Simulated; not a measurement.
Species: Bk61+. Configuration: [Kr] (the NIST ground configuration). All-electron calculation, non-relativistic Kohn-Sham, LDA (Slater exchange, Perdew-Wang correlation), spin-unpolarised, spherical densities, point nucleus; relativity is left out, which matters for an element this heavy. Program: a radial shooting solver on a logarithmic mesh with Libxc functionals. Some entries of the table are withheld. Estimate them.

orbital  occ.  eigenvalue (eV)  <1/r> (bohr^-1)  <r^2> (bohr^2)
1s          2        -115656.5              (1)       0.0003246
2s          2        -23213.49            22.95        0.004947
2p          6        -22624.43            22.99        0.003626
3s          2        -8416.938            9.269         0.02848
3p          6        -8138.395            9.232         0.02581
3d         10        -7629.790            9.162             (2)
4s          2        -4199.417            4.778          0.1037
4p          6        -4071.472            4.736          0.1006
4d          0        -3846.530            4.647         0.09203
5s          0        -2513.107            2.904          0.2795

Answer. 
(1) 1s <1/r> (bohr^-1): 96.39
(2) 3d <r^2> (bohr^2): 0.01929

Cost: the calculation behind this needed 0.08 s (wall time) on one thread (processor not recorded).
